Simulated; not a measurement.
Reactions of CH$_{7}$BGeO, SMILES `B[CH](O)[GeH3]`.

Program: an electronic-structure code. Geometries: PBE0-D4/def2-TZVP. ΔE: electronic, gas phase. CCSD(T)/CBS adds triple-zeta CCSD(T) − MP2 to the extrapolated MP2 energy (def2 sets, frozen cores). DFT in def2-TZVPP. Elements past krypton have def2 core potentials. For Ga, Ge, I, Se, Te outer-core shells are correlated without core-valence functions, which leaves a few kJ/mol of doubt a bond. Scalar relativity is left out up to krypton. Each species was taken in one conformer, which may not be the lowest. Close contacts that the SMILES don't draw, and that count in the energies: O···B 1.68 Å in `BCO`; H···Si 1.62 Å in `C[SiH2]C1[SiH2][SiH2]1`.

```
                                                                                 reaction  B2PLYP (kJ/mol)  PBE-D4 (kJ/mol)  ωB97M-V (kJ/mol)  CCSD(T)/CBS(def2) (kJ/mol)
                                  `B[CH](O)[GeH3]` + `O=C[SeH]` → `O=C[Se][GeH3]` + `BCO`              -72              -61               -72                         -72
                        `B[CH](O)[GeH3]` + `C[NH][ZnH]` → `B[N](C)[ZnH]` + `O[CH2][GeH3]`             -141             -121              -136                        -140
                                    `B[CH](O)[GeH3]` + `OC[TeH]` → `OC[Te][GeH3]` + `BCO`              -68              -61               -67                         -69
                `B[CH](O)[GeH3]` + `[SiH3][GaH][SH]` → `B[S][GaH][SiH3]` + `O[CH2][GeH3]`              -59              -43               -55                         -60
`B[CH](O)[GeH3]` + `C[SiH2]C1[SiH2][SiH2]1` → `[GeH3][CH]1[SiH2][SiH2]1` + `BC(O)[SiH2]C`              -34              -16               -22                         -33
                                       `B[CH](O)[GeH3]` + `NCS` → `BNCS` + `O[CH2][GeH3]`             -140             -119              -133                        -134
                             `B[CH](O)[GeH3]` + `OC(F)(F)F` → `FC(F)(F)[O][GeH3]` + `BCO`              -42              -22               -41                         -36
                                            `B[CH](O)[GeH3]` + HI → `BI` + `O[CH2][GeH3]`              -51              -30               -41                         -52
```

Largest T1 diagnostic: 0.016, for `B[N](C)[ZnH]`.

Wall-clock times of runs on species here (2 to 15 atoms): PBE-D4/def2-TZVPP single point (20 runs), 0.4 to 5.5 s each on 2 to 4 threads, plus one NVIDIA H100 GPU for one of the runs; B97M-V/def2-TZVPP single point (14 runs), 0.9 to 14 s each on 2 to 4 threads; PBE0-D4/def2-TZVP relaxation (20 runs), 2 to 74 s each on 2 to 4 threads, plus one NVIDIA H100 GPU for 2 of the runs; PBE0-D4/def2-TZVP vibrational analysis (14 runs), 3.6 s to 3.1 min each on 2 to 4 threads, plus one NVIDIA H100 GPU for one of the runs. They ran on various AMD EPYC, Arm Neoverse and Intel Xeon processors (where recorded). Some hosts and some GPUs were shared with other jobs. The program was a development build.
